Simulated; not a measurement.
Cost and result for the atomization energy of C₆H₁₄S, SMILES `CC(C)C(C)(C)S` (21 atoms, 20 bonds).

```xyz
21

C    -0.8625   -1.2725   -1.0069
C     0.2694   -0.2729   -0.7842
C     1.5937   -1.0168   -0.6871
C     0.0068    0.6755    0.4112
C    -1.3623    1.3345    0.3044
C     0.1335   -0.0274    1.7584
S     1.2854    1.9983    0.4533
H    -1.0096   -1.9144   -0.1337
H    -0.6156   -1.9256   -1.8473
H    -1.8124   -0.7883   -1.2366
H     0.3124    0.3733   -1.6706
H     1.5619   -1.7813    0.0940
H     1.8072   -1.5263   -1.6295
H     2.4203   -0.3382   -0.4723
H    -1.4705    2.1081    1.0657
H    -2.1605    0.6015    0.4480
H    -1.5022    1.7998   -0.6753
H     1.1410   -0.4110    1.9266
H    -0.5650   -0.8657    1.8139
H    -0.1063    0.6620    2.5703
H     0.9355    2.5873   -0.7022
```

Charge 0, multiplicity 1. All single points use the PBE0-D4/def2-TZVP geometry. It is one conformer, not always the lowest. Program: an electronic-structure code. All runs use 2 threads of an AMD EPYC 7R13 on a shared host and a share of an NVIDIA H100 80 GB. Times are those of one run each, without the atoms' runs, and a repeat can differ threefold. Electronic energies, without spin–orbit coupling; frozen cores. CCSD(T)/CBS adds CCSD(T) − MP2 in def2-TZVPP to the MP2 limit, and its time is that of the two runs behind it. T1 = 0.009. B3LYP takes the VWN-RPA correlation (the form of Gaussian; ORCA's B3LYP/G).

CCSD(T)/CBS is a level of theory with its own doubt, some kJ/mol a heavy atom from the limit and from the frozen cores, so smaller differences don't rank the functionals.

```tsv
level	functions	atomization (kcal/mol)	difference from CCSD(T)/CBS	per bond
MP2/def2-QZVPP	832	1951.7	0.7	0.0
B97M-V/def2-TZVPP	424	1955.2	4.2	0.2
BHLYP-D4/def2-TZVPP	424	1908.3	-42.7	-2.1
PBE-D4/def2-TZVPP (with forces)	424	1983.1	32.1	1.6
CCSD(T)/CBS(def2)	–	1951.0	0.0	0.0
r2SCANh-D4/def2-TZVPP	424	1947.7	-3.3	-0.2
ωB97M-V/def2-TZVPP (with forces)	424	1956.9	5.9	0.3
BLYP-D4/def2-TZVPP	424	1936.7	-14.3	-0.7
B2PLYP/def2-TZVPP	424	1927.5	-23.5	-1.2
CCSD(T)/def2-TZVPP	424	1909.7	-41.3	-2.1
B3LYP-D4/def2-TZVPP (with forces)	424	1949.2	-1.8	-0.1
PBE0-D4/def2-TZVPP	424	1963.3	12.3	0.6
CCSD(T)/def2-SVP	172	1876.1	-74.9	-3.7
```

Q: Order the runs by time, with rough figures. (Estimate.)

A: The calculation gave: CCSD(T)/def2-SVP 2.8 s; PBE0-D4/def2-TZVPP 2.9 s; BHLYP-D4/def2-TZVPP 3.8 s; PBE-D4/def2-TZVPP (with forces) 3.8 s; B97M-V/def2-TZVPP 3.8 s; BLYP-D4/def2-TZVPP 3.9 s; r2SCANh-D4/def2-TZVPP 3.9 s; B3LYP-D4/def2-TZVPP (with forces) 4.2 s; B2PLYP/def2-TZVPP 5.5 s; ωB97M-V/def2-TZVPP (with forces) 7.5 s; MP2/def2-QZVPP 15 s; CCSD(T)/def2-TZVPP 21 s; CCSD(T)/CBS(def2) 36 s.

In def2-TZVPP, CCSD(T) changes the Hartree–Fock value by +445.8 kcal/mol (the triples alone add +24.6 kcal/mol) and MP2 changes it by +463.7 kcal/mol; breaking electron pairs costs correlation energy, which Hartree–Fock lacks. From r2SCAN to r2SCAN0 (25 % exact exchange), in def2-TZVPP and without D4, the atomization energy moves by −15.9 kcal/mol: exact exchange takes away binding that semilocal exchange gives to molecules. Leaving LDA and LC-ωPBE aside and taking each functional with its dispersion term where it has one, the values spread over 74.8 kcal/mol, from BHLYP-D4 to PBE-D4. LDA lies +242.8 kcal/mol from PBE without D4, its usual overbinding.
